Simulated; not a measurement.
Values are calculated unless marked as measured or tabulated.
The chromium ion Cr3+, 21 electrons, occupied as [Ar] 3d3 (the NIST ground configuration). Code: a radial shooting solver on a logarithmic mesh with Libxc functionals. Model: scalar-relativistic Kohn-Sham, LDA (Slater exchange, Perdew-Wang correlation), spin-polarised, spherical densities, finite nucleus; open shells are filled with parallel spins first; Fermi nuclear charge, rms radius 3.6452 fm.

Unscreened Slater integrals over Kohn-Sham orbitals (hartree). They are taken over the spin-up orbitals. Empty in this configuration: 4s.

integral,value
"F0(3d,3d)",0.83865
"F2(3d,3d)",0.39424
"F4(3d,3d)",0.24649
"F0(3d,3p)",0.89383
"F2(3d,3p)",0.42699
"G1(3d,3p)",0.52996
"G3(3d,3p)",0.32220
"F0(3d,3s)",0.91474
"G2(3d,3s)",0.40446
"F0(3d,2p)",1.1585
"F2(3d,2p)",0.21638
"G1(3d,2p)",0.15715
"G3(3d,2p)",0.089124
"F0(3d,4s)",0.46803
"G2(3d,4s)",0.062397
"F0(3p,3p)",0.96349
"F2(3p,3p)",0.48303
"F0(3p,3s)",0.98724
"G1(3p,3s)",0.65507
"F0(3p,2p)",1.3098
"F2(3p,2p)",0.25942
"G0(3p,2p)",0.10208
"G2(3p,2p)",0.10640
"F0(3p,4s)",0.47812
"G1(3p,4s)",0.039288
"F0(3s,3s)",1.0133
"F0(3s,2p)",1.3487
"G1(3s,2p)",0.11148
"F0(3s,4s)",0.48107
"G0(3s,4s)",0.028319
"F0(2p,2p)",3.5095
"F2(2p,2p)",1.6478
"F0(2p,4s)",0.52628
"G1(2p,4s)",0.015711
"F0(4s,4s)",0.37844

Derived for the open shells (J is the average intra-shell exchange parameter used in DFT+U). 3d: Racah B = F2/49 - 5 F4/441 = 0.005251 hartree, C = 35 F4/441 = 0.01956 hartree, C/B = 3.73, F4/F2 = 0.625, J = (F2 + F4)/14 = 0.04577 hartree.

Cost: the calculation behind this needed 0.12 s on one thread (processor not recorded).
